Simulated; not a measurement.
Input file for CH5BClFOSi, SMILES `FCB(Cl)O[SiH3]`:

```yaml
crystal:
  periodic: [false, false, false]
  atoms:
    - {symbol: F, position_ang: [-2.455406, -0.236124, -0.941072]}
    - {symbol: C, position_ang: [-1.994573, -0.404370, 0.351098]}
    - {symbol: B, position_ang: [-0.445366, -0.170780, 0.481989]}
    - {symbol: Cl, position_ang: [0.249335, -0.361861, 2.109727]}
    - {symbol: O, position_ang: [0.325940, 0.153232, -0.554829]}
    - {symbol: Si, position_ang: [1.954407, 0.457509, -0.730336]}
    - {symbol: H, position_ang: [-2.537853, 0.285840, 1.009116]}
    - {symbol: H, position_ang: [-2.253579, -1.416956, 0.686005]}
    - {symbol: H, position_ang: [2.159384, 0.756246, -2.164046]}
    - {symbol: H, position_ang: [2.334124, 1.621532, 0.104375]}
    - {symbol: H, position_ang: [2.728984, -0.741169, -0.331526]}
basis:
  gaussian: {orbitals: def2-TZVPP}
correlation: {method: ccsd_t}
```

```sh
$ dft run in.yaml --threads 4 --pin off --events-out ev --progress --plain --max-ram 10444MiB
```

Log, shortened:

```
Functional definition: HF
1671 factors; integrals over basis functions are off by at most 1.1e-3 eV
mean field evaluation 1: about -26893.4387 eV, gradient 4.1e1 eV
mean field evaluation 2: about -26893.7249 eV, gradient 4.1e1 eV
mean field evaluation 4: about -26897.3753 eV, gradient 4.3e0 eV
mean field evaluation 8: about -26897.4447 eV, gradient 2.6e-1 eV
mean field -26897.44498926 eV, -988.4628716124 hartree, gradient 1.9e-6 eV, S^2 0.000000; 0 other end points of the search recorded, 0 dependent functions left out
14 core orbitals not correlated: weight in the atoms' cores, before any rotation towards them, 1.000 or more for the frozen orbitals, at most 0.000 for the correlated occupied ones
reference -26897.44498926 eV, -988.4628716124 hartree; 18, 18 occupied and 246, 246 virtual orbitals, 1671 factors
second order -28.71331658 eV of doubles, -0.00000000 eV of singles
cycle   1  -29.27609719 eV  change   -5.6e-1 eV  update   1.1e-1
cycle   2  -29.94849455 eV  change   -6.7e-1 eV  update   3.3e-2
cycle   3  -30.10653815 eV  change   -1.6e-1 eV  update   1.7e-2
cycle   4  -30.08886418 eV  change    1.8e-2 eV  update   3.8e-3
cycle   5  -30.08694783 eV  change    1.9e-3 eV  update   1.7e-3
cycle   6  -30.08792538 eV  change   -9.8e-4 eV  update   5.3e-4
cycle   7  -30.08762212 eV  change    3.0e-4 eV  update   1.9e-4
cycle   8  -30.08754493 eV  change    7.7e-5 eV  update   6.1e-5
cycle   9  -30.08758160 eV  change   -3.7e-5 eV  update   2.1e-5
perturbative correction -1.10235661 eV, -0.0405108581 hartree
Total energy: -26928.63492747 eV, -989.6090807001 hartree
```

Run time 3.9 min (4 threads of an Arm Neoverse V2 on a shared host); peak host memory 7.8 GiB.

MP2 recovers 92.1 % of the CCSD(T) correlation energy and the triples give 3.5 %; T1 = 0.0119.
